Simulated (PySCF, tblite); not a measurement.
Isomers of C7H13FN2, one GFN2-xTB conformer each. Single-point energies are computed at PBE0/pcSseg-1 (PySCF, gas phase, no added dispersion term), electronic only.

**Question.** Rank them by PBE0/pcSseg-1 energy, lowest first (kJ/mol).
A. `[CH3:1][CH:2]([CH3:3])[C:4]1=[N:5][N:6]([CH3:7])[CH2:8][C@H:9]1[F:10]` with C1–C2–C4–N5 99°
B. `[CH3:1][N:2]([CH3:3])[C:4]1=[C:5]([F:6])[N:7]([CH3:8])[CH2:9][CH2:10]1` with C4–C5–N7–C8 -143°, C5–N7–C9–C10 19°, N7–C9–C10–C4 -19°, N2–C4–C10–C9 -166°

**Answer.** A (0.0), B (33.9).

As drawn, the lower has a C=N bond and an N–N linkage, which the higher lacks; the higher has a C=C bond outside aromatic rings, which the lower lacks. GFN2-xTB itself gives, in the same order: 4.6, 0.0. GFN2-xTB puts CN(C)C1=C(F)N(C)CC1 lowest instead.

**Question.** Which frontier levels, dipoles and rotational constants go with these structures?

**Answer.** 
| SMILES | HOMO (eV, PBE0/pcSseg-1) | LUMO (eV) | dipole (D) | A, B, C (MHz) |
| --- | --- | --- | --- | --- |
| CC(C)C1=NN(C)C[C@H]1F | -5.99 | 0.06 | 1.43 | 1844, 1009, 773.9 |
| CN(C)C1=C(F)N(C)CC1 | -4.67 | 1.36 | 1.41 | 2309, 1021, 742.5 |

**Question.** What happens when harmonic zero-point energies from GFN2-xTB frequencies are added?

**Answer.** 
```
               SMILES  ZPE (kJ/mol)  electronic (kJ/mol)  with ZPE (kJ/mol)
CC(C)C1=NN(C)C[C@H]1F         508.1                  0.0                0.0
  CN(C)C1=C(F)N(C)CC1         508.1                 33.9               33.9
```

The zero-point energies span 0.0 kJ/mol. The order is unchanged.

Wall times with 23 atoms in the input, where recorded: PBE0/pcSseg-1 NMR shielding in PySCF (2 runs), 39 to 54 s each. They ran on one thread of Arm Neoverse V2 (where recorded). Each time covers all that its run computed. Some hosts were shared with other jobs, which can slow a run.
